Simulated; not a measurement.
Cu(C2H4)(CN) (C₃H₄CuN). Charge 0, multiplicity 1. Geometry r2SCAN-D4/def2-SVP, basis def2-TZVP.

Cartesian coordinates in Å:
```
Cu 0.4771 0.5836 0.2078
C -0.7474 -1.0478 0.3651
C -0.6512 -0.6674 -0.9505
H -0.1073 -1.8366 0.7783
H -1.5788 -0.7111 0.9962
H -1.4024 -0.0146 -1.4113
H 0.0690 -1.1399 -1.6292
C 1.6127 1.9775 0.6759
N 2.3282 2.8562 0.9676
```

| run | HOMO (eV) | LUMO (eV) |
| --- | --- | --- |
| A | -7.33 | -2.97 |
| B | -9.51 | -1.45 |
| C | -6.59 | -3.45 |
| D | -6.86 | -3.73 |
| E | -6.75 | -3.31 |
| F | -8.05 | -2.53 |

Q: The runs used CAM-B3LYP, LDA (SPW92), PBE, PBE0, r2SCAN, r2SCANh. Estimate which is which.

A: A r2SCANh (10 % exact exchange); B CAM-B3LYP (range-separated); C PBE (0 % exact exchange); D LDA (SPW92) (0 % exact exchange); E r2SCAN (0 % exact exchange); F PBE0 (25 % exact exchange). Exact exchange lowers occupied and raises empty levels; among semilocal functionals meta-GGAs tend to open the gap a little, and such runs are hard to tell apart. The gap grows from 3.13 eV (LDA (SPW92)) to 8.06 eV (CAM-B3LYP).

Timing: 6 timed runs behind this (inputs of 9 atoms) took 0.85 to 3.3 s of wall time each (median 2.2 s), on 4 threads of Arm Neoverse V2. Among them: r2SCAN-D4/def2-TZVP single point, 2.7 s. The hosts were shared, so the times are rough. The program was a development build.
